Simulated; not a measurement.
Reactions of `S[SiH2]BCl`.

Computed with an electronic-structure code on PBE0-D4/def2-TZVP structures; ΔE is electronic, products minus reactants. CCSD(T)/CBS adds triple-zeta CCSD(T) − MP2 to the extrapolated MP2 energy (def2 sets, frozen cores). This one scheme is used for every species. DFT in def2-TZVPP. B3LYP here is the variant with VWN-RPA as its local correlation; programs differ in this. For Ga outer-core shells are correlated without core-valence functions, which leaves a few kJ/mol of doubt a bond. Scalar relativity is left out up to krypton. Each species was taken in one conformer, which may not be the lowest. Close contacts that the SMILES don't draw, and that count in the energies: Cl···B 2.14 Å in `S[SiH2]BCCl`; B···O 1.69 Å in `OCBBCl`.

```csv
reaction,B3LYP-D4 (kJ/mol),CCSD(T)/CBS(def2) (kJ/mol)
`S[SiH2]BCl` + `O[SiH2][SiH3]` → `[SiH3][SiH2]O[SiH2]S` + `BCl`,-139,-138
`S[SiH2]BCl` + `CCB(O)O` → `CCB(O)BCl` + `O[SiH2]S`,48,43
`S[SiH2]BCl` + `FC([SiH3])CCl` → `S[SiH2]BCCl` + `FC([SiH3])Cl`,104,103
`S[SiH2]BCl` + NH₃ → `NBCl` + `[SiH3]S`,-157,-152
`S[SiH2]BCl` + `OC1(F)BC1` → `FC1([SiH2]S)BC1` + `OBCl`,-221,-225
`S[SiH2]BCl` + `[SiH3][GaH2]` → `Cl[BH][GaH2]` + `[SiH3][SiH2]S`,14,11
`S[SiH2]BCl` + `C=CCC[SiH3]` → `[SiH3][SiH2]BCl` + `C=CCCS`,87,88
`S[SiH2]BCl` + `OCBCl` → `OCBBCl` + `S[SiH2]Cl`,6,-1
`S[SiH2]BCl` + `O[SiH3]` → `[SiH3]OBCl` + `[SiH3]S`,-165,-161
```

Largest T1 diagnostic: 0.014, for `[SiH3][SiH2]BCl`.

Wall times of runs on species here (4 to 15 atoms): PBE0-D4/def2-TZVPP single point (27 runs), 0.46 to 6.5 s each; PBE0-D4/def2-TZVP vibrational analysis (20 runs), 3.1 s to 4.5 min each. They ran on 2 to 4 threads of various AMD EPYC, Arm Neoverse and Intel Xeon processors (where recorded). Some hosts were shared, and the program was a development build.
